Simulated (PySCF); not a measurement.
PySCF input file for C₂H₉NOSi, SMILES CO[Si@H](C)N, CAM-B3LYP/def2-TZVP. The structure is a stationary point at PBE-D3(BJ)/def2-SVP. The structure was generated by enumeration; whether it is a known compound was not checked. Other conformers were not sampled.

```python
import numpy as np
from pyscf import gto, scf, dft, lo
from pyscf.data import radii
from pyscf.prop.polarizability import rks as pol

mol = gto.M(
    atom='''
    C     1.97909803   -0.05951785    0.67467267
    O     1.23085466   -0.07441624   -0.52337595
    Si   -0.45596819   -0.05920729   -0.52594513
    C    -1.15431556    1.55336168    0.14913197
    N    -1.07465468   -1.33541745    0.47787495
    H     1.53571480   -0.72203068    1.45373310
    H     2.05908286    0.96712353    1.10461746
    H     3.00964331   -0.41514368    0.46278676
    H    -0.75750562   -0.22519695   -1.98703813
    H    -2.25415637    1.60720533    0.01418040
    H    -0.70440958    2.41795476   -0.37914543
    H    -0.93500092    1.66547359    1.23107019
    H    -1.02230217   -2.31877410    0.20830802
    H    -1.82046088   -1.16752067    1.15377474
    ''',
    basis='def2-TZVP',
    charge=0,
    spin=0,
    max_memory=1600,
    verbose=4,
)
mf = dft.RKS(mol, xc='cam-b3lyp').density_fit(auxbasis='def2-universal-jkfit')
mf.grids.level = 3
mf.conv_tol = 1e-10
mf.max_cycle = 100
mf.kernel()
mf.analyze()

# [left out here: the lines that compute and print the populations, bond orders and multipoles]
```

Log of the run:

```
[...]
MO #164 energy= 3.35937835649632   occ= 0
MO #165 energy= 3.38086412962627   occ= 0
MO #166 energy= 3.39277063322397   occ= 0
MO #167 energy= 3.44646272461159   occ= 0
MO #168 energy= 3.50316005624265   occ= 0
MO #169 energy= 3.51990097633137   occ= 0
MO #170 energy= 3.53798288580274   occ= 0
MO #171 energy= 3.59500149816429   occ= 0
MO #172 energy= 3.62078072619064   occ= 0
MO #173 energy= 3.64873861200435   occ= 0
MO #174 energy= 3.6557620148961    occ= 0
MO #175 energy= 3.68734993439837   occ= 0
MO #176 energy= 3.6968269448513    occ= 0
MO #177 energy= 4.14452184980054   occ= 0
MO #178 energy= 4.20324684448529   occ= 0
MO #179 energy= 4.22493266852546   occ= 0
MO #180 energy= 4.25174783859528   occ= 0
MO #181 energy= 4.27902494044928   occ= 0
MO #182 energy= 4.30283377474363   occ= 0
MO #183 energy= 4.35822026310958   occ= 0
MO #184 energy= 4.37527909756306   occ= 0
MO #185 energy= 4.40479512516058   occ= 0
MO #186 energy= 4.42445893119881   occ= 0
MO #187 energy= 4.51788936552106   occ= 0
MO #188 energy= 4.58395002409839   occ= 0
MO #189 energy= 4.76567920308275   occ= 0
MO #190 energy= 4.85780978441166   occ= 0
MO #191 energy= 4.92939838820688   occ= 0
MO #192 energy= 5.11183330684375   occ= 0
MO #193 energy= 5.11864121382506   occ= 0
MO #194 energy= 5.28626471138434   occ= 0
MO #195 energy= 5.3034967769405    occ= 0
MO #196 energy= 5.34406375181507   occ= 0
MO #197 energy= 5.43601371481598   occ= 0
MO #198 energy= 5.46564001218636   occ= 0
MO #199 energy= 5.72003000858277   occ= 0
MO #200 energy= 5.85307386301036   occ= 0
MO #201 energy= 5.91208350865003   occ= 0
MO #202 energy= 6.05182498032178   occ= 0
MO #203 energy= 6.40136909693096   occ= 0
MO #204 energy= 6.62273903969132   occ= 0
MO #205 energy= 6.64849745693922   occ= 0
MO #206 energy= 6.69998979961628   occ= 0
MO #207 energy= 6.81017938029756   occ= 0
MO #208 energy= 6.88568059499323   occ= 0
MO #209 energy= 7.1170797904993    occ= 0
MO #210 energy= 7.21113389470641   occ= 0
MO #211 energy= 11.8694126478955   occ= 0
MO #212 energy= 22.1972010980886   occ= 0
MO #213 energy= 22.3088520624324   occ= 0
MO #214 energy= 31.7753589750543   occ= 0
MO #215 energy= 43.8076166251973   occ= 0
 ** Mulliken pop on meta-lowdin orthogonal AOs  **
 ** Mulliken pop  **
pop of  0 C 1s            1.99989
pop of  0 C 2s            1.01101
pop of  0 C 3s            0.00307
pop of  0 C 4s            0.00100
pop of  0 C 5s            0.00009
pop of  0 C 2px           1.04288
pop of  0 C 2py           1.12978
pop of  0 C 2pz           0.88822
pop of  0 C 3px           0.00268
pop of  0 C 3py           0.00308
pop of  0 C 3pz           0.00615
pop of  0 C 4px           0.00065
pop of  0 C 4py           0.00036
pop of  0 C 4pz           0.00047
pop of  0 C 3dxy          0.00163
pop of  0 C 3dyz          0.00275
pop of  0 C 3dz^2         0.00229
pop of  0 C 3dxz          0.00220
pop of  0 C 3dx2-y2       0.00200
pop of  0 C 4dxy          0.00017
pop of  0 C 4dyz          0.00008
pop of  0 C 4dz^2         0.00025
pop of  0 C 4dxz          0.00010
pop of  0 C 4dx2-y2       0.00024
pop of  0 C 4f-3          0.00042
pop of  0 C 4f-2          0.00024
pop of  0 C 4f-1          0.00013
pop of  0 C 4f+0          0.00009
pop of  0 C 4f+1          0.00056
pop of  0 C 4f+2          0.00066
pop of  0 C 4f+3          0.00010
pop of  1 O 1s            1.99995
pop of  1 O 2s            1.62045
pop of  1 O 3s            0.00348
pop of  1 O 4s            0.00093
pop of  1 O 5s            0.00011
pop of  1 O 2px           1.55417
pop of  1 O 2py           1.85856
pop of  1 O 2pz           1.56184
pop of  1 O 3px           0.00373
pop of  1 O 3py           0.00718
pop of  1 O 3pz           0.00413
pop of  1 O 4px           0.00158
pop of  1 O 4py           0.00033
pop of  1 O 4pz           0.00018
pop of  1 O 3dxy          0.00104
pop of  1 O 3dyz          0.00092
pop of  1 O 3dz^2         0.00280
pop of  1 O 3dxz          0.00204
pop of  1 O 3dx2-y2       0.00271
pop of  1 O 4dxy          0.00024
pop of  1 O 4dyz          0.00006
pop of  1 O 4dz^2         0.00021
pop of  1 O 4dxz          0.00013
pop of  1 O 4dx2-y2       0.00046
pop of  1 O 4f-3          0.00017
pop of  1 O 4f-2          0.00005
pop of  1 O 4f-1          0.00001
pop of  1 O 4f+0          0.00003
pop of  1 O 4f+1          0.00028
pop of  1 O 4f+2          0.00018
pop of  1 O 4f+3          0.00026
pop of  2 Si 1s           1.99999
pop of  2 Si 2s           1.99964
pop of  2 Si 3s           0.92098
pop of  2 Si 4s           0.00417
pop of  2 Si 5s           0.00036
pop of  2 Si 2px          1.99984
pop of  2 Si 2py          1.99985
pop of  2 Si 2pz          1.99985
pop of  2 Si 3px          0.50623
pop of  2 Si 3py          0.61440
pop of  2 Si 3pz          0.75377
pop of  2 Si 4px          0.01106
pop of  2 Si 4py          0.00794
pop of  2 Si 4pz          0.00843
pop of  2 Si 5px          0.00203
pop of  2 Si 5py          0.00167
pop of  2 Si 5pz          0.00104
pop of  2 Si 6px          0.00019
pop of  2 Si 6py          0.00017
pop of  2 Si 6pz          0.00012
pop of  2 Si 3dxy         0.01778
pop of  2 Si 3dyz         0.00848
pop of  2 Si 3dz^2        0.01391
pop of  2 Si 3dxz         0.00882
pop of  2 Si 3dx2-y2      0.00735
pop of  2 Si 4dxy         0.00227
pop of  2 Si 4dyz         0.00159
pop of  2 Si 4dz^2        0.00324
pop of  2 Si 4dxz         0.00165
pop of  2 Si 4dx2-y2      0.00304
pop of  2 Si 4f-3         0.00076
pop of  2 Si 4f-2         0.00033
pop of  2 Si 4f-1         0.00024
pop of  2 Si 4f+0         0.00125
pop of  2 Si 4f+1         0.00038
pop of  2 Si 4f+2         0.00034
pop of  2 Si 4f+3         0.00088
pop of  3 C 1s            1.99988
pop of  3 C 2s            1.08115
pop of  3 C 3s            0.00145
pop of  3 C 4s            0.00271
pop of  3 C 5s            0.00024
pop of  3 C 2px           1.14395
pop of  3 C 2py           1.22619
pop of  3 C 2pz           1.14486
pop of  3 C 3px           0.00130
pop of  3 C 3py           0.00174
pop of  3 C 3pz           0.00165
pop of  3 C 4px           0.00023
pop of  3 C 4py           0.00046
pop of  3 C 4pz           0.00030
pop of  3 C 3dxy          0.00087
pop of  3 C 3dyz          0.00093
pop of  3 C 3dz^2         0.00112
pop of  3 C 3dxz          0.00070
pop of  3 C 3dx2-y2       0.00134
pop of  3 C 4dxy          0.00028
pop of  3 C 4dyz          0.00031
pop of  3 C 4dz^2         0.00045
pop of  3 C 4dxz          0.00007
pop of  3 C 4dx2-y2       0.00041
pop of  3 C 4f-3          0.00007
pop of  3 C 4f-2          0.00004
pop of  3 C 4f-1          0.00008
pop of  3 C 4f+0          0.00088
pop of  3 C 4f+1          0.00026
pop of  3 C 4f+2          0.00014
pop of  3 C 4f+3          0.00087
pop of  4 N 1s            1.99992
pop of  4 N 2s            1.32159
pop of  4 N 3s            0.00214
pop of  4 N 4s            0.00179
pop of  4 N 5s            0.00015
pop of  4 N 2px           1.56701
pop of  4 N 2py           1.29696
pop of  4 N 2pz           1.51956
pop of  4 N 3px           0.01602
pop of  4 N 3py           0.00143
pop of  4 N 3pz           0.01444
pop of  4 N 4px           0.00083
pop of  4 N 4py           0.00069
pop of  4 N 4pz           0.00121
pop of  4 N 3dxy          0.00039
pop of  4 N 3dyz          0.00149
pop of  4 N 3dz^2         0.00028
pop of  4 N 3dxz          0.00223
pop of  4 N 3dx2-y2       0.00154
pop of  4 N 4dxy          0.00011
pop of  4 N 4dyz          0.00015
pop of  4 N 4dz^2         0.00017
pop of  4 N 4dxz          0.00026
pop of  4 N 4dx2-y2       0.00021
pop of  4 N 4f-3          0.00031
pop of  4 N 4f-2          0.00029
pop of  4 N 4f-1          0.00016
pop of  4 N 4f+0          0.00018
pop of  4 N 4f+1          0.00031
pop of  4 N 4f+2          0.00070
pop of  4 N 4f+3          0.00018
pop of  5 H 1s            0.89409
pop of  5 H 2s            0.00469
pop of  5 H 3s            0.00244
pop of  5 H 2px           0.00034
pop of  5 H 2py           0.00044
pop of  5 H 2pz           0.00049
pop of  6 H 1s            0.90000
pop of  6 H 2s            0.00364
pop of  6 H 3s            0.00226
pop of  6 H 2px           0.00010
pop of  6 H 2py           0.00086
pop of  6 H 2pz           0.00019
pop of  7 H 1s            0.87954
pop of  7 H 2s            0.00417
pop of  7 H 3s            0.00236
pop of  7 H 2px           0.00070
pop of  7 H 2py           0.00015
pop of  7 H 2pz           0.00016
pop of  8 H 1s            1.13257
pop of  8 H 2s            0.00272
pop of  8 H 3s            0.00129
pop of  8 H 2px           0.00025
pop of  8 H 2py           0.00024
pop of  8 H 2pz           0.00445
pop of  9 H 1s            0.87011
pop of  9 H 2s            0.00298
pop of  9 H 3s            0.00200
pop of  9 H 2px           0.00065
pop of  9 H 2py           0.00010
pop of  9 H 2pz           0.00004
pop of  10 H 1s           0.86577
pop of  10 H 2s           0.00327
pop of  10 H 3s           0.00208
pop of  10 H 2px          0.00012
pop of  10 H 2py          0.00047
pop of  10 H 2pz          0.00016
pop of  11 H 1s           0.87438
pop of  11 H 2s           0.00323
pop of  11 H 3s           0.00205
pop of  11 H 2px          0.00005
pop of  11 H 2py          0.00010
pop of  11 H 2pz          0.00062
pop of  12 H 1s           0.75528
pop of  12 H 2s           0.00468
pop of  12 H 3s           0.00357
pop of  12 H 2px          0.00089
pop of  12 H 2py          0.00062
pop of  12 H 2pz          0.00079
pop of  13 H 1s           0.75441
pop of  13 H 2s           0.00444
pop of  13 H 3s           0.00354
pop of  13 H 2px          0.00119
pop of  13 H 2py          0.00011
pop of  13 H 2pz          0.00110
 [note: PySCF takes these on meta-Lowdin orbitals]
 ** Mulliken atomic charges  **
charge of    0C =     -0.10324
charge of    1O =     -0.62819
charge of    2Si =      1.09597
charge of    3C =     -0.61497
charge of    4N =     -0.75267
charge of    5H =      0.09752
charge of    6H =      0.09294
charge of    7H =      0.11293
charge of    8H =     -0.14152
charge of    9H =      0.12413
charge of   10H =      0.12814
charge of   11H =      0.11957
charge of   12H =      0.23418
charge of   13H =      0.23521
Dipole moment(X, Y, Z, Debye): -1.22268, -0.37056,  1.61583
Mulliken charges [-0.1833 -0.386   0.581  -0.5076 -0.6372  0.1156  0.1066  0.1223 -0.076
  0.131   0.1376  0.1298  0.2325  0.2336] spin [0. 0. 0. 0. 0. 0. 0. 0. 0. 0. 0. 0. 0. 0.]
lowdin charges [-0.3773  0.0354  0.0839 -0.456  -0.2688  0.1044  0.1024  0.1093 -0.0418
  0.1298  0.1332  0.1288  0.1575  0.1592] spin [0. 0. 0. 0. 0. 0. 0. 0. 0. 0. 0. 0. 0. 0.]
meta_lowdin charges [-0.1032 -0.6282  1.096  -0.615  -0.7527  0.0975  0.0929  0.1129 -0.1415
  0.1241  0.1281  0.1196  0.2342  0.2352] spin [0. 0. 0. 0. 0. 0. 0. 0. 0. 0. 0. 0. 0. 0.]
IAO charges [-0.1806 -0.6586  1.2668 -0.7477 -0.8733  0.123   0.1182  0.1412 -0.1751
  0.1512  0.1557  0.1466  0.2658  0.2667] spin [0. 0. 0. 0. 0. 0. 0. 0. 0. 0. 0. 0. 0. 0.]
bond order C1-O2: Mayer 0.958, Wiberg (Lowdin) 1.537
bond order C1-Si3: Mayer 0.023, Wiberg (Lowdin) 0.191
bond order O2-Si3: Mayer 1.118, Wiberg (Lowdin) 1.482
bond order Si3-C4: Mayer 0.975, Wiberg (Lowdin) 1.182
bond order Si3-N5: Mayer 1.139, Wiberg (Lowdin) 1.491
bond order C1-H6: Mayer 0.969, Wiberg (Lowdin) 0.934
bond order C1-H7: Mayer 0.972, Wiberg (Lowdin) 0.942
bond order C1-H8: Mayer 0.975, Wiberg (Lowdin) 0.942
bond order Si3-H9: Mayer 0.963, Wiberg (Lowdin) 0.902
bond order C4-H10: Mayer 0.950, Wiberg (Lowdin) 0.906
bond order C4-H11: Mayer 0.955, Wiberg (Lowdin) 0.904
bond order C4-H12: Mayer 0.953, Wiberg (Lowdin) 0.905
bond order N5-H13: Mayer 0.925, Wiberg (Lowdin) 0.960
bond order N5-H14: Mayer 0.922, Wiberg (Lowdin) 0.957
dipole / D [-1.2227 -0.3706  1.6158] traceless quadrupole (Buckingham) / D A [[ 1.2748  1.8925  0.8425]
 [ 1.8925  2.6287 -0.4194]
 [ 0.8425 -0.4194 -3.9035]]
ESP charges [-0.1369 -0.4333  0.9826 -0.7418 -1.0611  0.0881  0.083   0.1039 -0.1914
  0.1647  0.1763  0.1957  0.3877  0.3825]
Isotropic polarizability 60.656405312
Polarizability anisotropy 4.64414241425
 [note: this figure uses only the diagonal elements in the input axes (63.16, 60.99, 57.82 bohr^3); the rotation-invariant anisotropy also includes the off-diagonal ones (xy -0.89, xz 1.94, yz -0.16 bohr^3) and is larger]
```

The calculation finished and met its thresholds.
